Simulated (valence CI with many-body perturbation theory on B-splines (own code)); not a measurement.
**Ds XC: one-electron terms**

Method: relativistic CI+MBPT: three valence electrons over a frozen Dirac-Fock core [Ar], a basis of 7 s, 7 p, 8 d, 6 f, 4 g, 1 h functions for each j, with the one-electron correlation potential Σ1 (screened to all orders), the two-electron term Σ2, the three-electron term Σ3, Breit, model QED; selected single and double excitations, second order for the rest, scaled by the run's own slope (own B-spline code, finite nucleus).

The last digits are not significant, and no measured levels were compared; by estimate large intervals hold to a few tenths of a per cent, small ones and those within an open d or f shell to about a per cent. Excitations out of the core, of the other parity, are not computed and may begin above about 399 eV (a cautious bound); beyond it only levels of the ground parity were kept, without lifetimes. Only levels of the ground parity were solved; by the run's estimate the other parity begins above the list, which can be wrong where configurations are misplaced.

These are the spectroscopic orbitals of the CI (the correlating ones are not listed), shaped by the core and the other valence electrons. h is the expectation value of the core's Dirac-Fock operator, without the valence repulsion; Σ1 is computed up to l = 3 at one energy for each symmetry, that of its lowest orbital but kept below the first core excitation, so for empty shells it is not the orbital's own correlation shift; Breit and QED include the response of the core.

| Orbital | h (hartree) | Σ1 (cm⁻¹) | Breit (cm⁻¹) | QED (cm⁻¹) | ⟨r⟩ (bohr) |
| --- | --- | --- | --- | --- | --- |
| 4s1/2 | -337.35 | -11008 | 90039 | 68241 | 0.2062 |
| 5s1/2 | -205.75 | -4067 | 41729 | 32910 | 0.3387 |
| 6s1/2 | -138.38 | -2014 | 22353 | 18216 | 0.5048 |
| 4p1/2 | -331.35 | -13132 | 142759 | 16269 | 0.1994 |
| 5p1/2 | -202.8 | -4845 | 67719 | 7898 | 0.3332 |
| 6p1/2 | -136.72 | -2424 | 35849 | 4388 | 0.5005 |
| 4p3/2 | -293.58 | -10047 | 58626 | 16312 | 0.2273 |
| 5p3/2 | -184.33 | -4001 | 29195 | 8239 | 0.3681 |
| 6p3/2 | -126.35 | -2057 | 19705 | 4695 | 0.5427 |
| 3d3/2 | -522.67 | -25393 | 143400 | -5415 | 0.09975 |
| 4d3/2 | -286.04 | -13034 | 56210 | -897 | 0.2106 |
| 5d3/2 | -180.67 | -5177 | 27981 | -255 | 0.3539 |
| 3d5/2 | -504.67 | -17610 | 77466 | 2710 | 0.1053 |
| 4d5/2 | -278.81 | -11065 | 30950 | 2039 | 0.2174 |
| 5d5/2 | -177.02 | -4251 | 15397 | 1189 | 0.3622 |
| 4f5/2 | -272.63 | -30873 | 12013 | -2216 | 0.1892 |
| 5f5/2 | -174.15 | -11656 | 5337 | -1043 | 0.3357 |
| 4f7/2 | -269.78 | -19935 | 3494 | -481 | 0.1925 |
| 5f7/2 | -172.64 | -7691 | 1872 | -161 | 0.3396 |
| 5g7/2 | -171.03 |  | 1199 | -398 | 0.2996 |
| 5g9/2 | -170.25 |  | 149 | 64.6 | 0.3019 |

Among the shells of the start configuration 3d3, Σ1 is largest in size for 3d3/2, where it is 0.022 % of h.

Lowest root of each symmetry, sizes in configuration state functions:

| J | Parity | Roots | Reference | Variational | Second order | Change by selected CI (cm⁻¹) | Change by second order (cm⁻¹) |
| --- | --- | --- | --- | --- | --- | --- | --- |
| 1/2 | even | 2 | 54 | 2137 | 230 | -8405 | 0 |
| 3/2 | even | 3 | 90 | 3695 | 495 | -9104 | 0 |
| 5/2 | even | 3 | 102 | 4391 | 712 | -6588 | -1 |
| 7/2 | even | 2 | 89 | 4340 | 693 | -7373 | 0 |
| 9/2 | even | 2 | 68 | 3799 | 479 | -6845 | 0 |

Cost: the calculation behind this took 12 s of wall time on one thread of Intel Xeon at 2.3 GHz. The host was shared with other jobs, which can slow a run.
